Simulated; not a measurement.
The gradient vanishes at this geometry of Mg2H4.

```xyz
6

Mg     0.0000     0.0000    -1.5600
Mg     0.0000     0.0000     1.5600
H      1.7056     0.0000    -1.3638
H     -1.7056     0.0000    -1.3638
H      0.0000     1.7056     1.3638
H      0.0000    -1.7056     1.3638
```
Charge 0, spin multiplicity 1.

Task: Is this stationary point a minimum or a saddle point for PBE-D3(BJ)/def2-TZVP, restricted as run? Give the evidence from the Hessian.

Result: Saddle of order 2, 249i, 249i cm⁻¹. Modes (cm⁻¹): 249i, 249i, 87, 242, 278, 456, 456, 456, 1554, 1556, 1585, 1585. The lowest imaginary mode moves mainly H4, H3. Stepping along it and relaxing lowers the energy by 30.3 kcal/mol: the atoms rearrange to a network that is planar, 6 bonds (2 H with 2 neighbours, 2 Mg with 3 neighbours), and the point group is then D2h (minimum). The finite-difference Hessian keeps the D3 coordination weights fixed.
